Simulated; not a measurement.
The cluster Mo₂C₂. Charge 0, multiplicity 3. Geometry PBE0-D4/def2-TZVP; atoms count from 1.

```xyz
4

Mo    0.9126   -0.1451   -1.3516
Mo   -0.2814    1.1989   -0.2033
C    -0.6954   -0.2699    1.2343
C     0.0642   -0.7839    0.3205
```

In the def2 sets Mo takes a core potential; there is no spin–orbit coupling. The charge 0 triplet is spin-contaminated (final ⟨S²⟩ up to 2.63, 2.00 for a pure state). At PBE0-D4/def2-TZVP a broken-symmetry singlet of charge 0 lies 0.10 eV below the triplet, each at its own geometry. The structure comes from a short search, and lower isomers may exist.

**Question.** Estimate the Mulliken populations from the PBE0/def2-TZVP orbitals of the program.

**Answer.** 
| atom | charge (e) | spin (α − β) | d electrons |
| --- | --- | --- | --- |
| Mo1 | 0.35 | -0.33 | 4.82 |
| Mo2 | 0.40 | 2.16 | 4.62 |
| C3 | -0.47 | 0.16 | – |
| C4 | -0.28 | 0.01 | – |
Mulliken values depend strongly on the basis.

**Question.** Where does the spin sit?

**Answer.** Summed by element: Mo 1.83, C 0.17, of 2 unpaired in all. Largest on single atoms: Mo2 2.16, Mo1 -0.33, C3 0.16.

**Question.** And the Mayer bond orders between heavy atoms (over 0.3)?

**Answer.** Mo1–Mo2 3.06 (2.13 Å); Mo1–C4 1.09 (1.98 Å); Mo2–C3 1.00 (2.10 Å); Mo2–C4 0.56 (2.08 Å); C3–C4 1.88 (1.29 Å).
